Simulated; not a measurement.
Polarisabilities and homonuclear dispersion coefficients (atomic units). Code: a radial shooting solver on a logarithmic mesh with Libxc functionals. Model: non-relativistic Kohn-Sham, PBE, spin-polarised, spherical densities, point nucleus; open shells are filled with parallel spins first. Response by self-consistent Sternheimer equations with the Hartree and adiabatic LDA kernel. For heavy and open-shell atoms this level of theory can miss by tens of per cent. "Uncoupled" leaves out the induced potential. Quadrupole and octupole values are given only where no p, d or f shell is open. The Sternheimer factor gamma scales a distant field gradient at the nucleus by 1 - gamma.

[
 {"species": "Ca", "configuration": "[Ar] 4s2", "alpha1 (bohr^3)": "154.5", "alpha1, uncoupled": "290.7", "alpha2 (bohr^5)": "3481", "alpha3 (bohr^7)": "80080", "C6": "2105", "C8": "240400", "Sternheimer gamma": "3.71", "recommended alpha1": "160.8 +/- 4"},
 {"species": "Sc+", "configuration": "[Ar] 3d1 4s1", "alpha1 (bohr^3)": "56.07", "alpha1, uncoupled": "74.71", "alpha2 (bohr^5)": "-", "alpha3 (bohr^7)": "-", "C6": "373.1", "C8": "-", "Sternheimer gamma": "-", "recommended alpha1": "-"},
 {"species": "Ti2+", "configuration": "[Ar] 3d2", "alpha1 (bohr^3)": "5.335", "alpha1, uncoupled": "6.624", "alpha2 (bohr^5)": "-", "alpha3 (bohr^7)": "-", "C6": "15.84", "C8": "-", "Sternheimer gamma": "-", "recommended alpha1": "-"},
 {"species": "V3+", "configuration": "[Ar] 3d2", "alpha1 (bohr^3)": "2.309", "alpha1, uncoupled": "3.097", "alpha2 (bohr^5)": "-", "alpha3 (bohr^7)": "-", "C6": "5.910", "C8": "-", "Sternheimer gamma": "-", "recommended alpha1": "-"},
 {"species": "Cr4+", "configuration": "[Ar] 3d2", "alpha1 (bohr^3)": "1.373", "alpha1, uncoupled": "1.912", "alpha2 (bohr^5)": "-", "alpha3 (bohr^7)": "-", "C6": "2.960", "C8": "-", "Sternheimer gamma": "-", "recommended alpha1": "-"},
 {"species": "Mn5+", "configuration": "[Ar] 3d2", "alpha1 (bohr^3)": "0.9309", "alpha1, uncoupled": "1.321", "alpha2 (bohr^5)": "-", "alpha3 (bohr^7)": "-", "C6": "1.694", "C8": "-", "Sternheimer gamma": "-", "recommended alpha1": "-"},
 {"species": "Fe6+", "configuration": "[Ar] 3d2", "alpha1 (bohr^3)": "0.6761", "alpha1, uncoupled": "0.9701", "alpha2 (bohr^5)": "-", "alpha3 (bohr^7)": "-", "C6": "1.049", "C8": "-", "Sternheimer gamma": "-", "recommended alpha1": "-"},
 {"species": "Co7+", "configuration": "[Ar] 3d2", "alpha1 (bohr^3)": "0.5128", "alpha1, uncoupled": "0.7406", "alpha2 (bohr^5)": "-", "alpha3 (bohr^7)": "-", "C6": "0.6857", "C8": "-", "Sternheimer gamma": "-", "recommended alpha1": "-"},
 {"species": "Ni8+", "configuration": "[Ar] 3d2", "alpha1 (bohr^3)": "0.4010", "alpha1, uncoupled": "0.5813", "alpha2 (bohr^5)": "-", "alpha3 (bohr^7)": "-", "C6": "0.4667", "C8": "-", "Sternheimer gamma": "-", "recommended alpha1": "-"}
]

Recommended values: Schwerdtfeger and Nagle, table of static dipole polarisabilities (2023 update), measured or computed.

Time and hardware: 9 timed runs behind this needed 0.45 to 3.4 s of wall time each (median 0.46 s), on one thread (processor not recorded).
